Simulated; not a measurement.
Reactions of C2H6ClFSi (`C[SiH2]C(F)Cl`).

Computed with an electronic-structure code on PBE0-D4/def2-TZVP structures; ΔE is electronic, products minus reactants. CBS: MP2 limit from def2 TZ/QZ plus the TZ coupled-cluster correction, frozen cores. This one scheme is used for every species. DFT in def2-TZVPP. Triplets are unrestricted, without spin–orbit coupling. For As, Ga, Ge outer-core shells are correlated without core-valence functions, which leaves a few kJ/mol of doubt a bond. Scalar relativity is left out up to krypton. Each species was taken in one conformer, which may not be the lowest.

```tsv
reaction	r2SCAN-D4 (eV)	MP2/CBS(def2) (eV)	CCSD(T)/CBS(def2) (eV)
`C[SiH2]C(F)Cl` + BH₃ → `B[SiH2]C(F)Cl` + CH₄	0.11	0.24	0.16
`C[SiH2]C(F)Cl` + `[GaH3]` → `C[SiH2][GaH2]` + `FCCl`	-0.29	-0.26	-0.30
`C[SiH2]C(F)Cl` + `O[AsH2]` → `C[SiH2][AsH]O` + `FCCl`	-0.43	-0.45	-0.43
`C[SiH2]C(F)Cl` + `[AsH3]` → `C[SiH2][AsH2]` + `FCCl`	-0.46	-0.51	-0.47
`C[SiH2]C(F)Cl` + H–F → `F[SiH2]C(F)Cl` + CH₄	-1.37	-1.31	-1.31
`C[SiH2]C(F)Cl` + `CO[SiH](O)F` → `CO[SiH](F)OC` + `FC([SiH3])Cl`	1.10	1.18	1.10
`C[SiH2]C(F)Cl` + H₂O → `O[SiH2]C(F)Cl` + CH₄	-1.02	-0.98	-0.97
`C[SiH2]C(F)Cl` + HCl → `C[SiH2]C(Cl)Cl` + H–F	-0.13	-0.42	-0.29
`C[SiH2]C(F)Cl` + `F[Si](F)(Cl)[GeH3]` → `C[Si@H](F)[C@@H](F)Cl` + `F[SiH](Cl)[GeH3]`	0.15	0.14	0.14
`C[SiH2]C(F)Cl` → `FC([SiH3])Cl` + `[CH2]` (triplet)	4.81	5.17	5.02
```

Largest T1 diagnostic: 0.013, for `[GaH3]`.

Wall times of runs on species here (2 to 13 atoms): PBE0-D4/def2-TZVPP single point (24 runs), 0.15 to 4.5 s each on 2 to 4 threads, plus one NVIDIA H100 GPU for one of the runs; CCSD(T)/def2-TZVPP single point (24 runs), 0.25 s to 3.9 min each on 2 to 4 threads, plus one NVIDIA H100 GPU for one of the runs. They ran on various AMD EPYC, Arm Neoverse and Intel Xeon processors (where recorded). Some hosts and some GPUs were shared, and the program was a development build.
